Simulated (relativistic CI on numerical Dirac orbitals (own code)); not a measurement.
## Forbidden lines of No L

Calculated at this level of theory: Dirac-Coulomb-Breit CI, separate exchange-only KLI orbitals for each configuration, a model potential for QED, unscaled Slater integrals (own radial code, finite nucleus).

CI space (outside the closed core [Ar] 3d10): 4s2 4p6 4d10 4f7, 4s2 4p6 4d9 4f8, 4s2 4p6 4d10 4f6 5s, 4s2 4p5 4d10 4f8, 4s2 4p6 4d10 4f6 5p, 4s2 4p6 4d10 4f5 5s2, 4s 4p6 4d10 4f8, 4s2 4p6 4d10 4f6 6s, 4p6 4d10 4f9, 4p6 4d10 4f7 5s2. Levels of other configurations are missing.

```tsv
λ vac (Å)	Lower	Upper	Type	A (s⁻¹)	gf	Branching (%)
422.86	4s2 4p6 4d10 4f7 8S°_7/2 [2]	4s2 4p6 4d10 4f7 6P°_5/2 [22]	M1	1.58e+05	2.54e-05	46.5
445.83	4s2 4p6 4d10 4f7 4D°_5/2 [3]	4s2 4p6 4d10 4f7 6G°_7/2 [35]	M1	8.91e+04	2.12e-05	30.4
446.57	4s2 4p6 4d10 4f7 4H°_9/2 [4]	4s2 4p6 4d10 4f7 6G°_7/2 [35]	M1	1.50e+05	3.59e-05	51.2
455.54	4s2 4p6 4d10 4f7 8S°_7/2 [2]	4s2 4p6 4d10 4f7 6D°_9/2 [20]	M1	6.83e+04	2.12e-05	35.2
488.30	4s2 4p6 4d10 4f7 4D°_5/2 [3]	4s2 4p6 4d10 4f7 6D°_3/2 [28]	M1	2.35e+05	3.36e-05	82.9
518.19	4s2 4p6 4d10 4f7 4K°_17/2 [5]	4s2 4p6 4d10 4f7 4N°_19/2 [30]	M1	5.75e+04	4.63e-05	99.2
520.87	4s2 4p6 4d10 4f7 4D°_7/2 [1]	4s2 4p6 4d10 4f7 4H°_9/2 [4]	M1	9.86e+04	4.01e-05	97.4
521.88	4s2 4p6 4d10 4f7 4D°_7/2 [1]	4s2 4p6 4d10 4f7 4D°_5/2 [3]	M1	2.09e+05	5.12e-05	100.0
528.63	4s2 4p6 4d10 4f7 2H°_11/2 [7]	4s2 4p6 4d10 4f7 4K°_11/2 [34]	M1	1.28e+05	6.45e-05	64.5
551.57	4s2 4p6 4d10 4f7 4H°_9/2 [4]	4s2 4p6 4d10 4f7 6I°_11/2 [23]	M1	8.88e+04	4.86e-05	66.1
555.18	4s2 4p6 4d10 4f7 8S°_7/2 [2]	4s2 4p6 4d10 4f7 8S°_7/2 [17]	M1	2.07e+05	7.65e-05	93.5
556.72	4s2 4p6 4d10 4f7 4K°_17/2 [5]	4s2 4p6 4d10 4f7 6I°_15/2 [26]	M1	5.90e+04	4.39e-05	58.4
559.15	4s2 4p6 4d10 4f7 4D°_5/2 [3]	4s2 4p6 4d10 4f7 6P°_5/2 [22]	M1	1.52e+05	4.29e-05	44.9
563.28	4s2 4p6 4d10 4f7 2I°_13/2 [8]	4s2 4p6 4d10 4f7 4H°_13/2 [32]	M1	1.08e+05	7.18e-05	82.1
603.49	4s2 4p6 4d10 4f7 8S°_7/2 [2]	4s2 4p6 4d10 4f7 4F°_7/2 [15]	M1	8.18e+04	3.57e-05	91.5
619.17	4s2 4p6 4d10 4f7 4H°_9/2 [4]	4s2 4p6 4d10 4f7 6D°_9/2 [20]	M1	8.11e+04	4.66e-05	41.8
627.67	4s2 4p6 4d10 4f7 2H°_11/2 [7]	4s2 4p6 4d10 4f7 6I°_13/2 [27]	M1	5.70e+04	4.72e-05	60.0
632.92	4s2 4p6 4d10 4f7 4K°_17/2 [5]	4s2 4p6 4d10 4f7 6I°_17/2 [21]	M1	1.29e+05	1.39e-04	96.2
639.51	4s2 4p6 4d10 4f7 4D°_7/2 [6]	4s2 4p6 4d10 4f7 6D°_7/2 [24]	M1	1.21e+05	5.92e-05	61.4
746.42	4s2 4p6 4d10 4f7 4D°_7/2 [1]	4s2 4p6 4d10 4f7 8S°_7/2 [2]	M1	1.26e+05	8.42e-05	100.0
```

Terms are leading LS components. Brackets give the number of a level in order of energy, since labels repeat. The list gives strong lines, with weight on those to low levels, among the lowest 400 of 8893 levels, so that lines to higher ones, which can be the strongest, are missing. Levels whose partners in the same complex of configurations lie outside the list can be far off, and so can their lines. Rates are taken at the computed energies, electric ones in the length gauge.

At this charge energies of transitions that change n are usually good to better than 1 %, and those within a shell (Δn = 0) to a few per cent.

LS names give the leading component of a level, which can be under half, so a name can repeat, a term be missing and a line seem to break the LS rules.

The calculation behind this needed 21 s on one thread (processor not recorded).
